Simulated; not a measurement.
Values are calculated unless marked as measured or tabulated.
Question: Pa55+, configuration [Kr]. Code: a radial shooting solver on a logarithmic mesh with Libxc functionals. Model: non-relativistic Kohn-Sham, PBE, spin-polarised, spherical densities, point nucleus; relativity is left out, which matters for an element this heavy. Some entries of the table are withheld. Estimate them.

| orbital | occ. | eigenvalue (hartree) | r(max) (bohr) |
|---|---|---|---|
| 1s | 2 | -3719.453 | 0.01103 |
| 2s | 2 | (1) | 0.05969 |
| 2p | 6 | -714.2513 | (2) |
| 3s | 2 | -261.4059 | (3) |
| 3p | 6 | -251.9300 | (4) |
| 3d | 10 | -234.6422 | 0.1166 |
| 4s | 2 | -128.8543 | (5) |
| 4p | 6 | -124.5336 | (6) |

Answer: 
(1) 2s eigenvalue (hartree): -734.5066
(2) 2p r(max) (bohr): 0.04620
(3) 3s r(max) (bohr): 0.1600
(4) 3p r(max) (bohr): 0.1498
(5) 4s r(max) (bohr): 0.3277
(6) 4p r(max) (bohr): 0.3218

Time and hardware: the run behind this needed 0.13 s (wall time) on one thread (processor not recorded).
